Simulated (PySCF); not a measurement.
SMILES N#CC[C@H]1SC[C@@H]1[S-], [C5H6NS2]-, charge -1

Geometry:
```json
{"atom": "N1", "x (Å)": "3.606", "y (Å)": "-0.852", "z (Å)": "-0.195"}
{"atom": "C2", "x (Å)": "2.642", "y (Å)": "-0.319", "z (Å)": "0.122"}
{"atom": "C3", "x (Å)": "1.432", "y (Å)": "0.346", "z (Å)": "0.507"}
{"atom": "C4", "x (Å)": "0.237", "y (Å)": "-0.110", "z (Å)": "-0.320"}
{"atom": "S5", "x (Å)": "-0.485", "y (Å)": "-1.756", "z (Å)": "0.100"}
{"atom": "C6", "x (Å)": "-1.943", "y (Å)": "-0.669", "z (Å)": "-0.128"}
{"atom": "C7", "x (Å)": "-1.094", "y (Å)": "0.604", "z (Å)": "-0.023"}
{"atom": "S8", "x (Å)": "-1.493", "y (Å)": "1.923", "z (Å)": "-1.133"}
{"atom": "H9", "x (Å)": "1.240", "y (Å)": "0.158", "z (Å)": "1.568"}
{"atom": "H10", "x (Å)": "1.550", "y (Å)": "1.425", "z (Å)": "0.350"}
{"atom": "H11", "x (Å)": "0.471", "y (Å)": "-0.092", "z (Å)": "-1.388"}
{"atom": "H12", "x (Å)": "-2.356", "y (Å)": "-0.811", "z (Å)": "-1.126"}
{"atom": "H13", "x (Å)": "-2.716", "y (Å)": "-0.811", "z (Å)": "0.626"}
{"atom": "H14", "x (Å)": "-1.092", "y (Å)": "0.963", "z (Å)": "1.016"}
```

Total charge -1.

Theory: TDDFT wB97X-D/aug-cc-pVDZ circular dichroism and optical rotation, one conformer, gas phase (PySCF). Geometry: GFN2-xTB.

The molecule is flexible and this is one conformer; a measurement averages over conformers. For a gas-phase anion, states above the detachment energy (about 2.8 eV, taken as minus the energy of the highest occupied orbital) lie in the continuum and depend on the basis.

Draw the ECD and absorption spectra from the lowest 16 states, each a Gaussian of half-width 0.2 eV at 1/e height.


| E (eV) | λ (nm) | Δε (L mol⁻¹ cm⁻¹) | ε (L mol⁻¹ cm⁻¹) |
| --- | --- | --- | --- |
| 2.94 | 421 | -0.01 | 4.99 |
| 3.04 | 408 | -0.06 | 48.7 |
| 3.14 | 395 | -0.37 | 297 |
| 3.24 | 382 | -1.30 | 1160 |
| 3.34 | 371 | -2.77 | 3020 |
| 3.44 | 360 | -3.69 | 5420 |
| 3.54 | 350 | -3.51 | 6960 |
| 3.64 | 340 | -3.29 | 6780 |
| 3.74 | 331 | -3.38 | 6000 |
| 3.84 | 323 | -2.64 | 5830 |
| 3.94 | 315 | -0.21 | 5680 |
| 4.04 | 307 | +5.34 | 5020 |
| 4.14 | 299 | +14.29 | 4890 |
| 4.24 | 292 | +21.62 | 6130 |
| 4.34 | 286 | +20.61 | 7540 |
| 4.44 | 279 | +10.83 | 7600 |
| 4.54 | 273 | -0.47 | 6990 |

Δε uses R in velocity form, ε uses f in length form. Only the states computed contribute, so the short-wavelength end is incomplete.

The PySCF run behind this (14 atoms in its input) took 2.4 min on one thread of Arm Neoverse V1, with a peak memory of 1.1 GiB. The host was shared with other jobs.
